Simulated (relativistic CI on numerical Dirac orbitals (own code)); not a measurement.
**Ts LXXXIV: q coefficients and field-shift factors**

Computed by Dirac-Coulomb-Breit CI, KLI orbitals optimised for each configuration, derivatives by finite differences, unscaled Slater integrals, QED left out (own radial code, finite nucleus).

Configuration list (outside the closed core [Ar] 3d10): 4s2.4p4, 4s2.4p3.4d, 4s.4p5, 4s2.4p2.4d2, 4s2.4p3.4f, 4p6, 4s.4p4.4d, 4s2.4p2.4f2. Levels of other configurations are missing.

With x = (α/α₀)² − 1 an excitation energy changes as ω = ω₀ + qx; K = 2q/ω₀ is the relative enhancement. Terms are leading LS components, so labels can repeat. The field-shift factor is F = δν/δ⟨r²⟩ for the transition from the lowest level.

Lowest level 4s2.4p4 3P_2.

| Level | ω₀ (cm⁻¹) | q (cm⁻¹) | K | F (GHz/fm²) |
| --- | --- | --- | --- | --- |
| 4s2.4p4 1S_0 | 139051 | 6659 | 0.0958 | 55.7 |
| 4s2.4p3.4d 3D°_2 | 2611757 | 250200 | 0.192 | 998 |
| 4s2.4p3.4d 3P°_0 | 2662653 | 255700 | 0.192 | 1010 |
| 4s2.4p3.4d 3F°_3 | 2678850 | 251800 | 0.188 | 1020 |
| 4s2.4p3.4d 3D°_1 | 2679410 | 258500 | 0.193 | 951 |
| 4s2.4p3.4d 3F°_4 | 4308718 | 2.025e+06 | 0.94 | 1750 |
| 4s2.4p3.4d 3D°_2 | 4398531 | 2.048e+06 | 0.931 | 1630 |
| 4s2.4p3.4d 3D°_3 | 4554679 | 2.052e+06 | 0.901 | 1730 |
| 4s2.4p3.4d 3D°_1 | 4619368 | 2.056e+06 | 0.89 | 1720 |
| 4s2.4p2.4d2 3F_2 | 5248958 | 539400 | 0.206 | 1770 |
| 4s2.4p2.4d2 3P_0 | 5398814 | 552200 | 0.205 | 1780 |
| 4s2.4p2.4d2 3F_3 | 6996148 | 2.286e+06 | 0.654 | 2480 |
| 4s2.4p2.4d2 1G_4 | 7011814 | 2.226e+06 | 0.635 | 2530 |
| 4s2.4p2.4d2 3P_2 | 7066364 | 2.301e+06 | 0.651 | 2490 |
| 4s2.4p2.4d2 3P_1 | 7119795 | 2.342e+06 | 0.658 | 2470 |
| 4s2.4p3.4f 3F_3 | 7214390 | 2.099e+06 | 0.582 | 2440 |
| 4s2.4p3.4f 3F_2 | 7258474 | 2.098e+06 | 0.578 | 2420 |
| 4s2.4p3.4f 3D_1 | 7281211 | 2.058e+06 | 0.565 | 2470 |
| 4s2.4p3.4f 3G_4 | 7368357 | 2.152e+06 | 0.584 | 2550 |
| 4s2.4p3.4f 3G_5 | 7786907 | 2.555e+06 | 0.656 | 2840 |
| 4s2.4p3.4f 3F_3 | 7792948 | 2.568e+06 | 0.659 | 2760 |
| 4s2.4p3.4f 3F_4 | 7808445 | 2.581e+06 | 0.661 | 2830 |
| 4s2.4p3.4f 1D_2 | 7915547 | 2.585e+06 | 0.653 | 2800 |

At this charge energies of transitions that change n are usually good to better than 1 %, and those within a shell (Δn = 0) to a few per cent.
